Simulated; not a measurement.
Reactions of C$_{2}$H$_{8}$AlFSi (`[CH3][AlH][SiH2]CF`).

Isolated molecules relaxed with PBE0-D4/def2-TZVP; ΔE leaves out vibrations. CCSD(T)/CBS is the MP2 limit (def2-TZVPP, def2-QZVPP) plus CCSD(T) − MP2 in def2-TZVPP, frozen cores. This one scheme is used for every species. DFT in def2-TZVPP. For Br outer-core shells are correlated without core-valence functions, which leaves a few kJ/mol of doubt a bond. Scalar relativity is left out up to krypton. Each species was taken in one conformer, which may not be the lowest. Close contacts that the SMILES don't draw, and that count in the energies: F···Al 2.06 Å in `[CH3][AlH][SiH2]CF`; Al···F 2.01 Å in `FC[SiH2][NH][AlH2]`.

| reaction | PBE0-D4 (kJ/mol) | CCSD(T)/CBS(def2) (kJ/mol) |
| --- | --- | --- |
| `[CH3][AlH][SiH2]CF` + `CO[SiH](N)F` → `CO[SiH2][AlH][CH3]` + `N[SiH](F)CF` | 55 | 60 |
| `[CH3][AlH][SiH2]CF` + `CF` → `FC[SiH2]CF` + `[CH3][AlH2]` | 53 | 50 |
| `[CH3][AlH][SiH2]CF` + `O=C([SiH3])S` → `[CH3][AlH][C](=O)S` + `FC[SiH2][SiH3]` | 11 | 13 |
| `[CH3][AlH][SiH2]CF` + H₂S → `FCS` + `[CH3][AlH][SiH3]` | 37 | 45 |
| `[CH3][AlH][SiH2]CF` + `[AlH2][Br]` → `[CH3][AlH][SiH2][AlH2]` + `FCBr` | 183 | 203 |
| `[CH3][AlH][SiH2]CF` + `OB[NH][AlH2]` → `FC[SiH2][NH][AlH2]` + `[CH3][AlH][BH]O` | 108 | 96 |

Largest T1 diagnostic: 0.017, for `O=C([SiH3])S`.

Wall-clock times of runs on species here (3 to 14 atoms): PBE0-D4/def2-TZVPP single point (19 runs), 0.25 to 4.8 s each; PBE0-D4/def2-TZVP vibrational analysis (13 runs), 2.9 s to 3.6 min each. They ran on 2 to 4 threads of various AMD EPYC, Arm Neoverse and Intel Xeon processors (where recorded). Some hosts were shared with other jobs. The program was a development build.
